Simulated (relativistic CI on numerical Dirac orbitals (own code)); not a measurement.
**Radial parameters of Rf CI**

These numbers are calculated, not measured: Dirac-Coulomb-Breit CI, separate exchange-only KLI orbitals for each configuration, model QED, unscaled Slater integrals (own radial code, finite nucleus).

Slater integrals F^k, G^k are unscaled and averaged over j, outside the closed core 1s2; ζ comes from projecting the Hamiltonian with its Breit term on Σ l·s of the shell.

- 2s2p: G^1(2s,2p) = 2.3959e+06, ζ(2p) = 4.1513e+07 cm⁻¹; <r>(2s) = 0.04473, <r^2>(2s) = 0.002439, <r>(2p) = 0.04258, <r^2>(2p) = 0.002264 (bohr units).
- 2p²: F^2(2p,2p) = 2.1133e+06, ζ(2p) = 4.1501e+07 cm⁻¹; <r>(2p) = 0.0426, <r^2>(2p) = 0.002267 (bohr units).
- 2p3s: ζ(2p) = 4.1834e+07, G^1(2p,3s) = 256030 cm⁻¹; <r>(2p) = 0.0425, <r^2>(2p) = 0.002257, <r>(3s) = 0.1085, <r^2>(3s) = 0.01362 (bohr units).

Averages of the first 10 configurations, taken without configuration mixing, which lowers the lowest level and can move excited configurations by several eV; other configurations of the list can lie among them:

```csv
Configuration,Parity,States,Average energy above the lowest level (eV)
2s²,even,1,14.4
2s2p,odd,12,5491.8
2p²,even,15,11071.7
2p3s,odd,12,31180.5
2p3p,even,36,32814.3
2s3s,even,4,25640.1
2s3p,odd,12,27286.8
2s3d,even,20,28406.4
2s4s,even,4,34199.1
2s4p,odd,12,34877.5
```

Run time: the run behind this took 1.1 s on one thread (processor not recorded).
